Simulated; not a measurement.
`FCCCOCF` + `[OH][AlH][OH]` → `[OH][AlH][O]CF` + `OCCCF`  (substitution at a C–O bond)

Isolated molecules relaxed with PBE0-D4/def2-TZVP; ΔE leaves out vibrations. CCSD(T)/CBS is the MP2 limit (def2-TZVPP, def2-QZVPP) plus CCSD(T) − MP2 in def2-TZVPP, frozen cores. This one scheme is used for every species. Functionals use def2-TZVPP. One conformer a species, not always the lowest.

(1) Is it downhill or uphill in electronic energy at CCSD(T)/CBS, and by how much? (Estimate.)

(2) What do these levels give: PBE0-D4, ωB97X-V, B2PLYP, PBE, r2SCAN, SCS-MP2/def2-TZVPP, CCSD/def2-TZVPP, CCSD(T)/def2-TZVPP, HF/def2-QZVPP, SCS-MP2/def2-QZVPP, HF/CBS(def2), MP2/CBS(def2)? (Estimate.)

Largest T1 diagnostic among the species: 0.013.

Answers

(1) The calculation gave: Uphill: ΔE = +12.6 kJ/mol.

(2) Computed: PBE0-D4 9.4, ωB97X-V 10.8, B2PLYP 10.2, PBE 9.5, r2SCAN 9.8, SCS-MP2/def2-TZVPP 11.8, CCSD/def2-TZVPP 10.6, CCSD(T)/def2-TZVPP 12.7, HF/def2-QZVPP 1.2, SCS-MP2/def2-QZVPP 11.7, HF/CBS(def2) 1.2, MP2/CBS(def2) 14.5 kJ/mol.

In def2-TZVPP, CCSD(T) changes the Hartree–Fock value by +11.2 kJ/mol (the triples alone add +2.1 kJ/mol) and MP2 changes it by +13.1 kJ/mol.

Wall times of runs on species here: PBE0-D4/def2-TZVP vibrational analysis (2 runs), 11 s to 2.4 min each. They ran on 2 to 4 threads of Arm Neoverse V2 or Intel Xeon 6975P-C. Shared hosts; development build.
